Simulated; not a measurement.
AlMe3 (C3H9Al). Total charge 0; triplet. Geometry PBE-D4/def2-SVP, that of the neutral singlet; atoms count from 1.

```xyz
13

Al    0.0070    0.0047    0.0042
C     0.1338    1.1513   -1.5970
H    -0.5124    2.0522   -1.5567
H    -0.1448    0.5818   -2.5116
H     1.1791    1.4929   -1.7642
C     1.1324   -1.6092    0.1543
H     0.5011   -2.5240    0.2087
H     1.7252   -1.5985    1.0953
H     1.8408   -1.7439   -0.6888
C    -1.2591    0.4626    1.4470
H    -1.2273   -0.2318    2.3116
H    -2.3042    0.4728    1.0650
H    -1.0716    1.4892    1.8321
```

At PBE0-D4/def2-TZVP a singlet of charge 0 lies 5.28 eV below the triplet at the same geometry.

Q: Estimate the Mulliken populations from the PBE0/def2-TZVP orbitals of the program.

A: 
| atom | charge (e) | spin (α − β) |
| --- | --- | --- |
| Al1 | 0.03 | 1.15 |
| C2 | -0.42 | 0.54 |
| H3 | 0.18 | 0.00 |
| H4 | 0.19 | 0.01 |
| H5 | 0.19 | 0.01 |
| C6 | -0.54 | 0.13 |
| H7 | 0.16 | 0.01 |
| H8 | 0.16 | 0.01 |
| H9 | 0.14 | -0.01 |
| C10 | -0.54 | 0.14 |
| H11 | 0.15 | 0.01 |
| H12 | 0.15 | 0.00 |
| H13 | 0.15 | 0.00 |
Mulliken values and Mayer orders depend strongly on the basis.

Q: Where does the spin sit?

A: Summed by element: Al 1.15, C 0.80, H 0.05, of 2 unpaired in all. Largest on single atoms: Al1 1.15, C2 0.54, C10 0.14.

Q: And the Mayer bond orders between bonded heavy atoms (over 0.3)?

A: Al1–C2 0.71 (1.97 Å); Al1–C6 0.90 (1.97 Å); Al1–C10 0.88 (1.97 Å).
